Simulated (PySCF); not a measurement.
## C2H7FGeO

The system: C2H7FGeO, a small molecule; neutral, singlet. The structure, one conformer, was relaxed in the gas phase by PBE0-D3(BJ)/def2-SVP. No frequency run checks that it is a minimum.

SMILES: [CH3][Ge]([CH3])([OH])[F]

Coordinates in Å:
```
Ge1     0.118   -0.257   -0.356
C2     -1.651    0.400    0.072
C3      1.615    0.579    0.519
F4      0.289   -0.036   -2.086
O5      0.281   -1.998   -0.076
H6     -2.407   -0.109   -0.543
H7     -1.709    1.479   -0.132
H8     -1.879    0.226    1.133
H9      1.553    1.673    0.434
H10     2.549    0.236    0.052
H11     1.629    0.301    1.582
H12    -0.350   -2.521   -0.581
```

Shieldings: GIAO PBE0/pcSseg-2. Shifts are against computed references at the same level: C TMS (σ 184.1 ppm), H TMS (σ 31.24 ppm). Core levels by delta-SCF with SCAN, pcX-2 on the ionised atom and pcseg-1 elsewhere, spin-free X2C; from the vacuum level, for chosen atoms.

Q: Give the shieldings and core levels atom by atom.

A: 
```csv
atoms,bonded to,σ (ppm),δ (ppm),core level (eV)
Ge1,2 C + 1 F + 1 O,1214.8,-,-
C2,1 Ge + 3 H,183.4,0.7,1s 290.67
C3,1 Ge + 3 H,186.1,-2.0,1s 290.68
F4,1 Ge,344.4,-,1s 690.80
O5,1 Ge + 1 H,272.7,-,1s 538.06
H6 H7 H8,1 C,30.82,0.43,-
H9 H10 H11,1 C,30.79,0.45,-
H12,1 O,30.24,1.01,-
```

Values are those of this one static structure, with the three H of a rotating XH3 group averaged; atoms that internal rotation interchanges would show their mean in an NMR spectrum.

Q: By CAM-B3LYP/def2-SVPD (TDDFT singlets, Tamm-Dancoff triplets, ionisation by delta-SCF), where does absorption start, and what does vertical ionisation take?

A: The lowest singlet lies at 7.55 eV (f 0.087), the lowest triplet at 7.12 eV; vertical ionisation takes 10.89 eV.

Shieldings and excitations lack spin-orbit coupling, which matters at and next to atoms heavier than Zn.

Timing: 3 timed runs behind this (inputs of 12 atoms) took 13 to 52 s of wall time each, on one thread of AMD EPYC 9R45. Among them: PBE0/pcSseg-2 NMR shielding, 26 s; TDDFT CAM-B3LYP/def2-SVPD, 52 s. The times give a sense of scale, and aren't a controlled comparison. The hosts were shared with other jobs, which can slow a run.
